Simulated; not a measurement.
`C#C/C=C/F` + HBr → `F/C=C/Br` + acetylene  (substitution at a C–C bond)

Calculated with an electronic-structure code (gas phase, PBE0-D4/def2-TZVP geometries, no zero-point term in ΔE). CCSD(T)/CBS adds triple-zeta CCSD(T) − MP2 to the extrapolated MP2 energy (def2 sets, frozen cores). This one scheme is used for every species. Double bonds are as drawn, so ΔE can hold a change between cis and trans. Functionals use def2-TZVPP. For Br outer-core shells are correlated without core-valence functions, which leaves a few kJ/mol of doubt a bond. Scalar relativity is left out up to krypton.

`C#C/C=C/F`:

```xyz
8

C     0.932   -0.958   -1.676
C     0.359   -0.625   -0.673
C    -0.322   -0.270    0.514
C    -0.467    0.994    0.895
F    -1.110    1.307    2.014
H     1.440   -1.247   -2.565
H    -0.738   -1.059    1.132
H    -0.095    1.859    0.359
```

HBr:

Cartesian coordinates in Å:
```
Br 0.445 -0.038 -0.553
H -0.445 0.038 0.553
```

`F/C=C/Br`:

Z-matrix (Å, degrees):
```
C
C 1 1.319
F 1 1.333 2 120.7
H 1 1.083 2 125.7 3 -180.0
Br 2 1.870 1 121.2 3 180.0
H 2 1.081 1 123.0 3 -0.0
```

`C#C`:

```xyz
4

C     0.582   -0.025   -0.137
C    -0.582    0.025    0.137
H     1.617   -0.069   -0.382
H    -1.617    0.069    0.382
```

```
    level  ΔE (kcal/mol)
     PBE0           15.7
CAM-B3LYP           14.9
```

(1) What does CCSD(T)/CBS give? (An estimate is asked.)

Largest T1 diagnostic among the species: 0.013.

Results:

(1) The program gave: +13.2 kcal/mol. The listed levels differ from it by 2.5, 1.7 kcal/mol.

Leaving LDA and LC-ωPBE aside and taking each functional with its dispersion term where it has one, the values, not all of them listed here, spread over 3.0 kcal/mol, from ωB97M-V to B97M-V. LDA lies +2.3 kcal/mol from PBE without D4. At CCSD(T), def2-SVP lies +4.2 kcal/mol from the extrapolated value and def2-TZVPP +0.1 kcal/mol.

CCSD(T)/CBS has its own doubt, a few kJ/mol and more with outer-core shells, so smaller differences from it don't rank the levels.

Wall times of runs on species here (2 to 8 atoms): PBE0-D4/def2-TZVPP single point (4 runs), 0.4 to 3.6 s each; CCSD(T)/def2-SVP single point (4 runs), 0.25 to 4.5 s each; B97M-V/def2-TZVPP single point (4 runs), 0.85 to 11 s each; wB97M-V/def2-TZVPP single point (4 runs), 1.1 to 11 s each; CCSD(T)/def2-TZVPP single point (4 runs), 0.89 to 81 s each; PBE0-D4/def2-TZVP vibrational analysis (4 runs), 3.5 to 92 s each. They ran on 2 threads of various AMD EPYC and Arm Neoverse processors (where recorded). Some hosts were shared, so the times are rough. The program was a development build.
